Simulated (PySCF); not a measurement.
Species: C6H7F3P (charge +1).
Bonds: F1–C2, C2–F3, C2–F4, C2–C5, C5–C6, C6–C7 (double), C7–P8, P8–C9, C9–C10 (double), C5–C10. Hydrogens: H11 on C5; H12 on C6; H13 on C7; H14, H15 on P8; H16 on C9; H17 on C10.

The same species was optimised twice, with GFN2-xTB and with PBE0-D3(BJ)/def2-SVP (PySCF), and the same property calculations (PySCF, gas phase) were run on both structures.

```csv
coordinate,GFN2-xTB,PBE0-D3(BJ)/def2-SVP,change
F1–C2 (Å),1.359,1.328,-0.031
P8–C9 (Å),1.784,1.772,-0.012
C7–P8 (Å),1.784,1.772,-0.012
C5–C10 (Å),1.505,1.495,-0.010
C5–C6 (Å),1.505,1.495,-0.010
C6=C7 (Å),1.332,1.340,+0.008
C9=C10 (Å),1.332,1.340,+0.008
C2–C5 (Å),1.547,1.542,-0.005
C2–F3 (Å),1.322,1.325,+0.003
C2–F4 (Å),1.322,1.325,+0.003
C5–C6–C7 (°),123.4,127.2,+3.8
C5–C10–C9 (°),123.4,127.2,+3.8
C2–C5–C6 (°),106.5,110.0,+3.5
C2–C5–C10 (°),106.5,109.8,+3.3
C6–C5–C10 (°),114.8,117.9,+3.1
C7–P8–C9 (°),104.3,107.2,+2.9
F3–C2–C5 (°),112.4,110.1,-2.3
F4–C2–C5 (°),112.5,110.3,-2.2
F1–C2–C5–C6 (°),62,66,+4
```

Rotational constants: A = 2025, B = 985.1, C = 896.9 MHz (GFN2-xTB) against A = 2396, B = 748.1, C = 654.4 MHz (PBE0-D3(BJ)/def2-SVP). Some torsions differ by more than 30° (C2–C5–C6–C7 -80° against -131°; C2–C5–C10–C9 80° against 130°), so the changes below aren't those of bond lengths and angles alone. Point groups within 0.08 Å: Cs and Cs. Atoms that the bonding makes alike are paired by their places after alignment.

On the GFN2-xTB structure: HOMO (eV) -13.29 [PBE0/pcSseg-1]; LUMO (eV) -6.32 [PBE0/pcSseg-1]; GIAO shielding of F1/F3/F4 (mean) (ppm) 246.6 [PBE0/pcSseg-1]; GIAO shielding of C2 (ppm) 51.2 [PBE0/pcSseg-1]; GIAO shielding of C5 (ppm) 137.1 [PBE0/pcSseg-1]; GIAO shielding of C6/C10 (mean) (ppm) 15.9 [PBE0/pcSseg-1]; GIAO shielding of C7/C9 (mean) (ppm) 76.3 [PBE0/pcSseg-1]; GIAO shielding of P8 (ppm) 410.2 [PBE0/pcSseg-1].

Q: What do these properties become on the PBE0-D3(BJ)/def2-SVP structure?

A: 
```tsv
property	level	on GFN2-xTB	on PBE0-D3(BJ)/def2-SVP	change
HOMO (eV)	PBE0/pcSseg-1	-13.29	-13.16	+0.13
LUMO (eV)	PBE0/pcSseg-1	-6.32	-6.07	+0.25
energy, GFN2-xTB geometry as zero (kcal/mol)	PBE0/pcSseg-1	0.0	-3.5	-3.5
GIAO shielding of F1/F3/F4 (mean) (ppm)	PBE0/pcSseg-1	246.6	253.6	+7.0
GIAO shielding of C2 (ppm)	PBE0/pcSseg-1	51.2	57.7	+6.5
GIAO shielding of C5 (ppm)	PBE0/pcSseg-1	137.1	135.3	-1.8
GIAO shielding of C6/C10 (mean) (ppm)	PBE0/pcSseg-1	15.9	16.7	+0.8
GIAO shielding of C7/C9 (mean) (ppm)	PBE0/pcSseg-1	76.3	83.6	+7.3
GIAO shielding of P8 (ppm)	PBE0/pcSseg-1	410.2	410.4	+0.2
```

The heavy atoms differ by 0.505 Å rms after alignment (one structure mirrored). Among bonds between heavy atoms F1–C2 changes most (-0.031 Å). Changes are differences of the printed values. Neither structure is proved a minimum here. Geometry: PBE0-D3(BJ)/def2-SVP; no solvent, vibrations or thermal averaging.

Wall time of the runs with 17 atoms in the input: PBE0/pcSseg-1 NMR shielding (2 runs), 31 s to 2 min each; PBE0-D3(BJ)/def2-SVP geometry optimisation, 4.4 min. They ran on one thread of Intel Xeon 6975P-C or Intel Xeon at 2.5 GHz. Each time covers all that its run computed. The hosts were shared, so the times are rough.
